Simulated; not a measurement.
Reaction: CH6OSi (SMILES O(C)[SiH3]) → CH5OSi (SMILES O([CH2])[SiH3], doublet) + H (doublet) (the C-H bond breaks)
Each species at its own B3LYP-D3(BJ)/def2-TZVP minimum.

Wanted: bond dissociation energy (electronic), in kJ/mol. Open shells are spin-unrestricted; no spin-orbit coupling. CBS(X,Y): correlation extrapolated as X^-3, Hartree-Fock from the larger set. A bracket is a step between two methods taken in the basis named. The functionals are non-relativistic, so their misses hold any scalar relativity. 'core' is core correlation in cc-pwCVTZ (1s frozen past Ne), 'X2C' scalar relativity in cc-pVTZ-DK, both at CCSD(T). For partners of very few electrons the exact lower level stands in for a higher one.

CCSD(T)/CBS(cc-pV(T+d)Z,cc-pV(Q+d)Z) + [CCSDT(Q) - CCSD(T)]/cc-pV(D+d)Z + core + X2C gives 438.0 kJ/mol.

**Question.** What does PBE/def2-TZVPD give here, and how do the other levels compare?

**Answer.** PBE gives 415.2 kJ/mol, 22.8 kJ/mol below it. Differences of the others: B3LYP/def2-TZVPD -14.4; PBE0/def2-TZVPD -20.7; CCSD(T)/CBS(cc-pV(T+d)Z,cc-pV(Q+d)Z) + core + X2C 0.2 kJ/mol. Nearer than PBE: B3LYP/def2-TZVPD, PBE0/def2-TZVPD, CCSD(T)/CBS(cc-pV(T+d)Z,cc-pV(Q+d)Z) + core + X2C.
